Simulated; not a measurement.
The numbers below are computed, except where a source is named.
Tc XIII, configuration [Ar] 3d10 4s2 4p0.75 4f0.25 (fractional occupations, a model configuration).

Level of theory: Dirac Kohn-Sham, Wu-Cohen GGA, spin-unpolarised, spherical densities, finite nucleus; open shells are shared between the two j in proportion to 2j + 1; Fermi nuclear charge, rms radius 4.4112 fm (a radial shooting solver on a logarithmic mesh with Libxc functionals).

Energy parts (Ry):
part                        energy
total                  -8474.91733
kinetic                 8806.88756
electron-nucleus      -19911.09247
Hartree                 2868.99506
exchange-correlation    -239.70747

Orbitals (lengths in bohr, moments of r in powers of bohr; r(90%) holds 90 % of the orbital's charge):
orbital      occ.  eigenvalue (Ry)  r(90%)      <r^4>  small-component weight
1s1/2           2        -1551.417  0.0614  6.522e-06                2.46e-02
2s1/2           2        -236.9083   0.231   0.001193                5.08e-03
2p1/2           2        -220.0067   0.208  0.0007878                5.09e-03
2p3/2           4        -211.2992   0.214  0.0008868                4.91e-03
3s1/2           2        -55.65527   0.609    0.05837                1.39e-03
3p1/2           2        -49.14391   0.612    0.05910                1.34e-03
3p3/2           4        -47.66323   0.627    0.06494                1.29e-03
3d3/2           4        -36.14859   0.620    0.06216                1.18e-03
3d5/2           6        -35.86012   0.625    0.06401                1.17e-03
4s1/2           2        -20.73098    1.34      1.405                4.27e-04
4p1/2        0.25        -18.53575    1.41      1.677                3.96e-04
4p3/2         0.5        -18.20892    1.43      1.792                3.87e-04
4d3/2           0        -14.60255    1.57      2.580                3.27e-04
4d5/2           0        -14.54452    1.58      2.624                3.25e-04
4f5/2    0.107143        -10.85949    1.77      4.011                2.04e-04
4f7/2    0.142857        -10.85364    1.77      4.023                2.03e-04
5s1/2           0        -10.77025    2.41      15.14                1.99e-04

The highest occupied level is 4f7/2 at -147.67 eV. The configuration is held as typed, so some empty levels lie below it. The electron density at the nucleus is 1.002e+05 e/bohr^3. Summed over all electrons, <r^2> = 6.819 bohr^2, which gives a Langevin (diamagnetic) susceptibility term of -5.4 x 10^-6 cm^3/mol.

The calculation behind this took 0.11 s on one thread of Intel Xeon Platinum 8375C. The host was shared, so the time is rough.
